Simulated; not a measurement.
Species: Sg3+. Configuration: [Rn] 5f14 6d3. Method: Dirac Kohn-Sham, Slater X-alpha with alpha = 0.559, spin-unpolarised, spherical densities, finite nucleus; open shells fill j = l - 1/2 first; Fermi nuclear charge, rms radius 5.97 fm (estimated from 0.836 A^(1/3) + 0.57 fm); computed with a radial shooting solver on a logarithmic mesh with Libxc functionals.

Normalised radial functions P(r) = r R(r) (large component), r in bohr:

```
   r/bohr * 6d5/2 (the largest magnitude, 0.738, reaches the edge; | marks zero)
 0.000747                             *
 0.001012                             *
 0.001372                             *
 0.001859                             *
  0.00252                             *
 0.003415                             *
 0.004629                             *
 0.006323                             *
  0.00857                             *
  0.01161                             *
  0.01574                             |*
  0.02133                             |*
  0.02891                             | *
  0.03918                             |   *
   0.0531                             |    *
  0.07197                             |     *
  0.09754                             |    *
   0.1322                             *
   0.1792                       *     |
   0.2428                     *       |
   0.3291                            *|
    0.446                             |         *
   0.6044                             |           *
   0.8257                             *
    1.119            *                |
    1.517  *                          |
    2.055  *                          |
    2.786          *                  |
    3.775                    *        |
    5.117                          *  |
    6.934                             *
```

6d5/2 (empty): eigenvalue -25.431 eV, 3 radial nodes at r = 0.131, 0.337, 0.821 bohr, <r> = 2.11 bohr, 90 % of the charge inside 3.15 bohr.

Time and hardware: the calculation behind this took 0.27 s of wall time on one thread (processor not recorded).
